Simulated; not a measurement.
Reactions of Cl3H3SiSn, SMILES `[SiH3][Sn]([Cl])([Cl])[Cl]`.

Gas-phase electronic energies from the program, PBE0-D4/def2-TZVP geometries. CCSD(T)/CBS is the MP2 limit (def2-TZVPP, def2-QZVPP) plus CCSD(T) − MP2 in def2-TZVPP, frozen cores. This one scheme is used for every species, atoms too. DFT in def2-TZVPP. No spin–orbit coupling; open shells (•) take unrestricted orbitals. Spin–orbit coupling would lower the free atoms: a little for Cl, Si; strongly for Sn. Elements past krypton have def2 core potentials. For Br, Sn outer-core shells are correlated without core-valence functions, so the limit isn't a true one: a few kJ/mol of doubt a bond, and 10 to 20 or more in all where bonds break to atoms. Scalar relativity is left out up to krypton. One conformer a species, not always the lowest.

```tsv
reaction	MP2/CBS(def2) (kJ/mol)	B2PLYP (kJ/mol)
`[SiH3][Sn]([Cl])([Cl])[Cl]` + `O[SiH3]` → `[SiH3]O[SiH3]` + `[Cl][SnH]([Cl])[Cl]`	-56	-61
`[SiH3][Sn]([Cl])([Cl])[Cl]` + HBr → `[Cl][Sn]([Cl])([Cl])[Br]` + SiH₄	-54	-49
`[SiH3][Sn]([Cl])([Cl])[Cl]` + `C[NH][AlH][F]` → `C[N]([SiH3])[AlH][F]` + `[Cl][SnH]([Cl])[Cl]`	-3	-2
`[SiH3][Sn]([Cl])([Cl])[Cl]` + `OCF` → `FCO[SiH3]` + `[Cl][SnH]([Cl])[Cl]`	-33	-38
`[SiH3][Sn]([Cl])([Cl])[Cl]` + HCl → `[Cl][Sn]([Cl])([Cl])[Cl]` + SiH₄	-34	-35
`[SiH3][Sn]([Cl])([Cl])[Cl]` → `[Cl][SnH]([Cl])[Cl]` + `[SiH2]`	305	277
`[SiH3][Sn]([Cl])([Cl])[Cl]` + `NBF` → `FBN[SiH3]` + `[Cl][SnH]([Cl])[Cl]`	6	4
`[SiH3][Sn]([Cl])([Cl])[Cl]` + `CC(F)S` → `CC(F)S[SiH3]` + `[Cl][SnH]([Cl])[Cl]`	-5	-2
`[SiH3][Sn]([Cl])([Cl])[Cl]` → 3 Cl• + 3 H• + Si• + Sn•	2250	2137
`[SiH3][Sn]([Cl])([Cl])[Cl]` → `[SiH3]`• + `[Cl][Sn]([Cl])[Cl]`•	301	258
```

Problem. Give the CCSD(T)/CBS values in the same order. (Estimate.)

Solution. Computed: -57, -50, -3, -34, -32, 283, 4, -4, 2220, 291 kJ/mol.

Largest T1 diagnostic: 0.015, for `[Cl][Sn]([Cl])[Cl]`•.

Wall-clock times of runs on species here (2 to 12 atoms): PBE0-D4/def2-TZVPP single point (20 runs), 0.2 to 7 s each; PBE0-D4/def2-TZVP relaxation (20 runs), 0.65 to 74 s each; MP2/def2-QZVPP single point (13 runs), 4.3 to 46 s each; PBE0-D4/def2-TZVP vibrational analysis (17 runs), 0.9 s to 4.3 min each. They ran on 2 to 4 threads of various AMD EPYC, Arm Neoverse and Intel Xeon processors (where recorded). Some hosts were shared, so the times are rough. The program was a development build.
